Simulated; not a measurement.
Reaction (ligand exchange at a B–S bond): `BSC=C` + `C[SiH2]O` → `BO[SiH2]C` + `C=CS`

Program: an electronic-structure code. Geometries: PBE0-D4/def2-TZVP. ΔE: electronic, gas phase. CCSD(T)/CBS is the MP2 limit (def2-TZVPP, def2-QZVPP) plus CCSD(T) − MP2 in def2-TZVPP, frozen cores. This one scheme is used for every species. Functionals use def2-TZVPP. One conformer a species, not always the lowest.

```
        level  ΔE (kcal/mol)
          PBE           -5.8
HF/def2-QZVPP          -12.8
```

**Question.** What does CCSD(T)/CBS give? (Estimate.)

**Answer.** The calculation gave: -7.7 kcal/mol. The listed levels differ from it by 1.9, -5.1 kcal/mol.

Largest T1 diagnostic among the species: 0.014.

Leaving LDA and LC-ωPBE aside and taking each functional with its dispersion term where it has one, the values, not all of them listed here, spread over 4.5 kcal/mol, from BHLYP-D4 to revPBE-D4. From PBE to PBE0 (25 % exact exchange), in def2-TZVPP and without D4, ΔE moves by −0.8 kcal/mol.

CCSD(T)/CBS has its own doubt, a few kJ/mol and more with outer-core shells, so smaller differences from it don't rank the levels.

Wall-clock times of runs on species here: CCSD(T)/def2-QZVPP single point (2 runs), 12 s to 5.6 min each. They ran on 2 to 4 threads of Intel Xeon Platinum 8488C (where recorded), plus one NVIDIA H100 GPU for one of the runs. Some shared hosts and GPUs; development build.
